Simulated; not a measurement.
Xe, 54 electrons, occupied as [Kr] 4d9 5s2 5p6 6s1 (not the ground configuration).

All-electron calculation, Dirac Kohn-Sham, exchange-only LDA, spin-unpolarised, spherical densities, point nucleus; open shells fill j = l - 1/2 first. Program: a radial shooting solver on a logarithmic mesh with Libxc functionals.

Energy parts (eV):
total: -202366.938
kinetic: 215071.173
electron-nucleus: -491852.959
Hartree: 79183.901
exchange: -4769.053

Orbitals (lengths in bohr, moments of r in powers of bohr; <r^-3> diverges for s and p1/2; r(90%) holds 90 % of the orbital's charge):
orbital  occ.  eigenvalue (eV)      <r^4>  <r^-3>      <r>  r(90%)
1s1/2       2        -34321.71  2.441e-06       -  0.02668  0.0480
2s1/2       2        -5352.086  0.0004123       -   0.1143   0.177
2p1/2       2        -5031.428  0.0002622       -  0.09625   0.158
2p3/2       4        -4707.273  0.0003169    5564   0.1020   0.166
3s1/2       2        -1104.524    0.01758       -   0.3065   0.451
3p1/2       2        -971.0745    0.01665       -   0.2964   0.446
3p3/2       4        -909.5053    0.01926    1081   0.3082   0.462
3d3/2       4        -673.9166    0.01544   174.1   0.2788   0.438
3d5/2       6        -660.8855    0.01617   160.4   0.2825   0.443
4s1/2       2        -208.1447     0.4852       -   0.7137    1.03
4p1/2       2        -160.6634     0.5916       -   0.7412    1.08
4p3/2       4        -148.0825     0.6842   221.2   0.7687    1.12
4d3/2       4         -70.8913      1.218   28.20   0.8565    1.30
4d5/2       5         -68.8215      1.279   25.77   0.8669    1.31
5s1/2       2         -24.9788      19.17       -    1.776    2.58
5p1/2       2         -13.3335      38.64       -    2.068    3.07
5p3/2       4         -11.7897      47.24   26.76    2.169    3.22
6s1/2       1          -1.5702       2718       -    5.932    8.94
6p1/2       0          -0.3993      15330       -    8.848    13.6
6p3/2       0          -0.3464      18740  0.9201    9.285    14.3

The highest occupied level is 6s1/2 at -1.570 eV. The density falls to 0.001 e/bohr^3 at r = 4.74 bohr.

The run behind this took 0.23 s of wall time on one thread (processor not recorded).
